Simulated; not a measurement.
Program: an electronic-structure code. Geometries: PBE0-D4/def2-TZVP. ΔE: electronic, gas phase. CBS: MP2 limit from def2 TZ/QZ plus the TZ coupled-cluster correction, frozen cores. Functionals use def2-TZVPP. HSE06 is defined as in plane-wave codes. One conformer a species, not always the lowest.

`BC[SiH](O)F` + `C=CCN` → `BNCC=C` + `C[SiH](O)F`  (ligand exchange at a B–C bond)

`BC[SiH](O)F`:

```xyz
11

B    -1.363    0.891    0.231
C     0.146    0.802    0.508
Si    0.759   -0.905    0.052
O     0.247   -1.394   -1.418
F     2.355   -0.835    0.082
H    -1.767    1.294   -0.822
H    -2.160    0.507    1.039
H     0.413    0.888    1.568
H     0.759    1.488   -0.085
H     0.344   -1.954    1.000
H     0.267   -0.782   -2.154
```

`C=CCN`:

Cartesian coordinates in Å:
```
C -1.856 -0.120 -0.073
C -0.658 0.089 0.451
C 0.588 0.336 -0.331
N 1.626 -0.627 0.027
H -2.731 -0.273 0.549
H -2.005 -0.144 -1.148
H -0.547 0.102 1.536
H 0.895 1.384 -0.170
H 0.371 0.230 -1.398
H 2.486 -0.411 -0.461
H 1.831 -0.565 1.018
```

`BNCC=C`:

```xyz
13

B    -1.622   -1.711   -0.449
N    -0.723   -0.689   -0.700
C    -0.417    0.436    0.161
C     1.017    0.447    0.583
C     1.856    1.445    0.346
H    -1.749   -2.581   -1.260
H    -2.247   -1.691    0.574
H    -0.177   -0.701   -1.549
H    -1.067    0.355    1.037
H    -0.658    1.381   -0.340
H     1.362   -0.443    1.105
H     1.535    2.339   -0.180
H     2.889    1.412    0.673
```

`C[SiH](O)F`:

```xyz
9

C     0.820   -0.562    0.588
Si   -0.519    0.566   -0.011
O    -0.653    0.595   -1.640
F    -1.892    0.055    0.635
H     0.875   -0.546    1.680
H     1.790   -0.253    0.193
H     0.638   -1.596    0.280
H    -0.333    1.974    0.391
H    -0.726   -0.233   -2.115
```

| level | ΔE (kJ/mol) |
| --- | --- |
| BLYP-D4 | -151.9 |
| CAM-B3LYP-D4 | -153.0 |
| B2PLYP | -151.4 |
| revPBE | -145.4 |
| HSE06 | -146.6 |
| HF/def2-TZVPP | -144.3 |
| SCS-MP2/def2-QZVPP | -147.4 |
| CCSD/CBS(def2) | -144.9 |

**Question.** What does CCSD(T)/CBS give? (An estimate is asked.)

**Answer.** Computed: -146.0 kJ/mol. The listed levels differ from it by -5.9, -7.0, -5.4, 0.6, -0.6, 1.7, -1.4, 1.1 kJ/mol.

Largest T1 diagnostic among the species: 0.012.

At CCSD(T), def2-SVP lies −15.9 kJ/mol from the extrapolated value and def2-TZVPP −1.2 kJ/mol. Leaving LDA and LC-ωPBE aside and taking each functional with its dispersion term where it has one, the values, not all of them listed here, spread over 9.0 kJ/mol, from CAM-B3LYP-D4 to B97M-V. LDA lies −8.9 kJ/mol from PBE without D4.

CCSD(T)/CBS has its own doubt, a few kJ/mol and more with outer-core shells, so smaller differences from it don't rank the levels.

Wall-clock times of runs on species here (9 to 13 atoms): BLYP-D4/def2-TZVPP single point (4 runs), 1.5 to 2.2 s each; PBE0-D4/def2-TZVPP single point (4 runs), 1.9 to 2.7 s each; CCSD(T)/def2-SVP single point (4 runs), 2.7 to 6 s each; B97M-V/def2-TZVPP single point (4 runs), 6 to 9.5 s each; PBE0-D4/def2-TZVP relaxation (4 runs), 14 to 54 s each; PBE0-D4/def2-TZVP vibrational analysis (4 runs), 86 s to 2.8 min each. They ran on 2 to 4 threads of Arm Neoverse V1 (where recorded). Some hosts were shared, so the times are rough. The program was a development build.
